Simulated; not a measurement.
Results of a calculation; reference values are marked as such.
All-electron atom: Pt in [Kr] 4d10 4f14 5s2 5p5.75 5d9 6s1.25 (fractional occupations, a model configuration). Code: a radial shooting solver on a logarithmic mesh with Libxc functionals. Model: Dirac Kohn-Sham, exchange-only LDA, spin-unpolarised, spherical densities, finite nucleus; open shells fill j = l - 1/2 first; Fermi nuclear charge, rms radius 5.427 fm.

Normalised radial functions P(r) = r R(r) (large component), r in bohr:

```
   r/bohr * 4f7/2, o 5p3/2, + 6p1/2 (the largest magnitude, 1.33, reaches the edge; | marks zero, & curves that meet)
 0.001246                             &
 0.002045                             &
 0.003359                             &
  0.00556                             &o
  0.00913                             &o
  0.01499                             *+ o
  0.02462                             *+   o
  0.04075                             *+    o
  0.06692                             + &
   0.1099                       o    +|     *
   0.1805                        o   +|              *
   0.2987                             | +       o                *
   0.4906                             +   o                      *
   0.8056          o              +   |              *
    1.323           o                 |+  *
     2.19                        o    *       +
    3.596                             &         +
    5.905                             &      +
    9.697                             &  +
    16.05                             &+
```

4f7/2: eigenvalue -68.404 eV, 0 radial nodes, <r> = 0.520 bohr, 90 % of the charge inside 0.840 bohr. 5p3/2: eigenvalue -51.733 eV, 3 radial nodes at r = 0.0764, 0.219, 0.538 bohr, <r> = 1.13 bohr, 90 % of the charge inside 1.65 bohr. 6p1/2 (empty): eigenvalue -0.724 eV, 4 radial nodes at r = 0.0680, 0.201, 0.486, 1.27 bohr, <r> = 4.69 bohr, 90 % of the charge inside 7.66 bohr.

Time and hardware: the calculation behind this took 0.19 s (wall time) on one thread (processor not recorded).
